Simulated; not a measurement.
A set of 12 reactions (hydrogenolysis), with CCSD(T)/CBS values in kJ/mol:

```tsv
reaction	ΔE
`F[SiH](F)[SiH](F)F` + H₂ → `F[SiH2][SiH](F)F` + H–F	122.3
`CCCNCCC` + H₂ → `CCCNC` + `CC`	-49.8
`C[SiH2][GaH][Br]` + H₂ → `[GaH2][Br]` + `C[SiH3]`	5.9
`CCC(C)(C)C(C)=O` + H₂ → `CCC(C)C(C)=O` + CH₄	-64.6
`[F][Ga]([F])[CH2][SeH]` + H₂ → `[CH3][Ga]([F])[F]` + H₂Se	-74.1
`O[BH][SnH2][OH]` + H₂ → `[BH2][SnH2][OH]` + H₂O	122.8
`C[SiH2][BH][GeH3]` + H₂ → `B[SiH2]C` + GeH₄	-14.6
`N[Si](O)(S)S` + H₂ → `N[SiH](O)S` + H₂S	48.4
`O=C(O)CCO` + H₂ → `O=CCCO` + H₂O	10.7
`FCOC(F)Cl` + H₂ → `FCOCF` + HCl	-81.1
`Cl[SiH](Br)Br` + H₂ → `Br[SiH2]Br` + HCl	75.1
`[OH][SnH]([Cl])[CH2]F` + H₂ → `[CH3][SnH]([OH])[Cl]` + H–F	-149.2
```

Gas-phase electronic energies from the program, PBE0-D4/def2-TZVP geometries. CBS: MP2 limit from def2 TZ/QZ plus the TZ coupled-cluster correction, frozen cores. This one scheme is used for every species. DFT in def2-TZVPP. B3LYP here is the variant with VWN-RPA as its local correlation; programs differ in this. Elements past krypton have def2 core potentials. For Br, Ga, Ge, Se, Sn outer-core shells are correlated without core-valence functions, which leaves a few kJ/mol of doubt a bond. Scalar relativity is left out up to krypton. One conformer a species, not always the lowest.

(1) Give the mean, mean absolute and largest difference (level minus CCSD(T)/CBS, kJ/mol) for: PBE-D4, r2SCAN-D4, PBE0-D4, B3LYP-D4, ωB97X-V, ωB97M-V, PBE0, B3LYP, HF/def2-TZVPP, MP2/def2-TZVPP, CCSD/def2-TZVPP, HF/def2-QZVPP, MP2/def2-QZVPP, SCS-MP2/def2-QZVPP. (Best estimate.)

The largest T1 diagnostic in the set is 0.015, for `O[BH][SnH2][OH]` (customary mark 0.02).

CCSD(T)/CBS is a level of theory with its own doubt, and the functionals carry their triple-zeta basis error, so these figures describe this set and don't rank the functionals.

Answers

(1) The program gave:
| level | mean | mean absolute | largest |
| --- | --- | --- | --- |
| PBE-D4 | 6.7 | 8.3 | 20.4 |
| r2SCAN-D4 | 6.0 | 7.3 | 20.5 |
| PBE0-D4 | 1.4 | 4.6 | 12.1 |
| B3LYP-D4 | 1.6 | 5.6 | 18.4 |
| ωB97X-V | 0.3 | 6.1 | 16.0 |
| ωB97M-V | 1.2 | 5.4 | 12.5 |
| PBE0 | -3.7 | 7.0 | -16.0 |
| B3LYP | -7.6 | 12.1 | -26.5 |
| HF/def2-TZVPP | -21.1 | 21.8 | -37.4 |
| MP2/def2-TZVPP | 3.0 | 4.6 | 6.9 |
| CCSD/def2-TZVPP | -6.3 | 6.3 | -11.4 |
| HF/def2-QZVPP | -21.5 | 22.5 | -38.9 |
| MP2/def2-QZVPP | 3.6 | 4.9 | 9.3 |
| SCS-MP2/def2-QZVPP | -1.4 | 2.7 | -8.3 |

Wall-clock times of runs on species here (2 to 22 atoms): PBE-D4/def2-TZVPP single point (34 runs), 0.1 to 7.5 s each on 2 to 4 threads, plus one NVIDIA H100 GPU for 3 of the runs; CCSD(T)/def2-QZVPP single point (9 runs), 0.15 s to 4.8 min each on 2 threads; wB97M-V/def2-TZVPP single point (34 runs), 0.15 to 18 s each on 2 to 4 threads, plus one NVIDIA H100 GPU for 3 of the runs; PBE0-D4/def2-TZVP vibrational analysis (28 runs), 0.15 s to 3.2 min each on 2 to 4 threads. They ran on various AMD EPYC, Arm Neoverse and Intel Xeon processors (where recorded). Some hosts and some GPUs were shared with other jobs. The program was a development build.
